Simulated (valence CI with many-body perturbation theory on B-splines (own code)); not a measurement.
## From CI to CI+MBPT in Cm5+

Computed by valence CI with perturbative core correlation (CI+MBPT): five valence electrons over a frozen Dirac-Fock core [Rn], a basis of 7 s, 7 p, 7 d, 7 f, 4 g, 2 h functions for each j, with the one-electron correlation potential Σ1, the two-electron term Σ2, the three-electron term Σ3, Breit, model QED; the open f shell's mean field enters the energy denominators; selected CI, second order for the rest, scaled by the run's own slope (own B-spline code, finite nucleus).

Against measured spectra of neutral and singly charged lanthanides and actinides this method errs by a few hundred cm⁻¹ within a configuration and by up to about 5,000 between configurations. No measured spectrum was set against this ion. As an estimate, terms of the open shell hold to a few per cent of their energy, and close levels can change places. Core correlation moves these levels by up to 4000 cm⁻¹, and in measured spectra 5 to 20 % of such shifts remained as error; rates that hang on mixing are uncertain with them. Not all symmetries were solved, so the list stops early. Among the levels kept, up to 730 cm⁻¹ of a level comes from second order outside the variational space, and about a tenth of that is noise between levels of different J, which matters for small intervals. Only levels of the ground parity were solved; by the run's estimate the other parity begins above the list, which can be wrong where configurations are misplaced.

Each rung adds one term. CI alone is the Dirac-Coulomb CI over the frozen core; QED comes last and gives the full result, which names the levels. Energies are above 5f⁵ ⁶H°_5/2 on the same rung, in eV.

Names give the largest LS component (configuration and term), which can be under half, so a name can repeat, a term be missing and a line seem to break the LS rules; names also repeat where a configuration has a term twice. Letters in brackets count levels of one name in rising energy.

| Level | CI alone |
| --- | --- |
| 5f⁵ ⁶H°_7/2 | 0.4981 |
| 5f⁵ ⁶F°_5/2 [a] | 1.081 |
| 5f⁵ ⁶F°_3/2 | 1.098 |
| 5f⁵ ⁶H°_9/2 | 0.9523 |
| 5f⁵ ⁶F°_1/2 | 1.159 |
| 5f⁵ ⁶H°_11/2 | 1.343 |
| 5f⁵ ⁶F°_7/2 | 1.524 |
| 5f⁵ ⁶H°_13/2 | 1.677 |
| 5f⁵ ⁶H°_15/2 | 1.907 |
| 5f⁵ ⁶F°_9/2 | 1.970 |
| 5f⁵ ⁶F°_5/2 [b] | 2.130 |
| 5f⁵ ⁶F°_11/2 | 2.388 |
| 5f⁵ ⁴M°_15/2 | 2.529 |
| 5f⁵ ⁴F°_3/2 | 2.393 |
| 5f⁵ ⁴P°_5/2 | 2.838 |
| 5f⁵ ⁴I°_9/2 | 2.682 |

Problem. What do these energies become with core correlation, Breit and QED?

Solution. 5f⁵ ⁶H°_7/2 0.6682 (+0.1701); 5f⁵ ⁶F°_5/2 [a] 1.147 (+0.0657); 5f⁵ ⁶F°_3/2 1.181 (+0.0836); 5f⁵ ⁶H°_9/2 1.223 (+0.2703); 5f⁵ ⁶F°_1/2 1.233 (+0.0741); 5f⁵ ⁶H°_11/2 1.665 (+0.3221); 5f⁵ ⁶F°_7/2 1.719 (+0.1951); 5f⁵ ⁶H°_13/2 2.015 (+0.3378); 5f⁵ ⁶H°_15/2 2.173 (+0.2664); 5f⁵ ⁶F°_9/2 2.215 (+0.2448); 5f⁵ ⁶F°_5/2 [b] 2.423 (+0.2924); 5f⁵ ⁶F°_11/2 2.657 (+0.2688); 5f⁵ ⁴M°_15/2 2.820 (+0.2902); 5f⁵ ⁴F°_3/2 2.850 (+0.4564); 5f⁵ ⁴P°_5/2 2.925 (+0.0875); 5f⁵ ⁴I°_9/2 2.978 (+0.2963).

Problem. How does the ionisation energy move along the ladder, and which term matters most?

Solution. CI alone 60.647, + Σ1 63.906, + Σ2 71.271, + Σ3 71.313, + Breit 71.423, + QED 71.463 eV. The largest step is Σ2, 7.365 eV. NIST lists 69.1 ± 2 eV (theoretical).

The run behind this took 40 min on one thread of Intel Xeon at 2.3 GHz. The host was shared with other jobs.
